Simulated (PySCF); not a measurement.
A species of formula C3H6O2Si has this rotational fingerprint, computed with PySCF, PBE0-D3(BJ)/def2-SVP geometry optimisation, gas phase:

* Rotational constants: A = 3161, B = 2624, C = 1560 MHz
* Dipole components: |μa| = 0.75 D, |μb| = 1.97 D, |μc| = 1.03 D
* Inertial defect: -28.52 u·Å²
* κ: 0.33

Problem. Which structure is it? (One computed conformer of each.)
A. `[CH2:1]=[CH:2][SiH2:3][C:4](=[O:5])[OH:6]` with C1–C2–Si3–C4 128°, C2–Si3–C4–O5 17°, Si3–C4–O6–H -178°
B. `[CH:1]#[C:2][Si@H:3]([OH:4])[O:5][CH3:6]` with C2–Si3–O4–H -56°, C2–Si3–O5–C6 -43°

Solution. B. It is C#C[Si@H](O)OC, an asymmetric top, point group C1. The candidates at the same level (rigid rotor, commonest isotopes):

| SMILES | A (MHz) | B (MHz) | C (MHz) | μa (D) | μb (D) | μc (D) | Δ (u·Å²) | point group | rotor |
| --- | --- | --- | --- | --- | --- | --- | --- | --- | --- |
| C=C[SiH2]C(=O)O | 6326 | 1564 | 1347 | 0.34 | 0.79 | 0.35 | -27.89 | C1 | near-prolate asymmetric top |
| C#C[Si@H](O)OC | 3161 | 2624 | 1560 | 0.75 | 1.97 | 1.03 | -28.52 | C1 | asymmetric top |

`C=C[SiH2]C(=O)O` has A 100 % too high. No structure here is proved a minimum.

Cost: of two timed runs behind this (PBE0-D3(BJ)/def2-SVP geometry optimisation; inputs of 12 atoms), the shorter needed 37 s of wall time and the longer 91 s, on one thread of Arm Neoverse N1 (where recorded). Some hosts were shared with other jobs, which can slow a run.
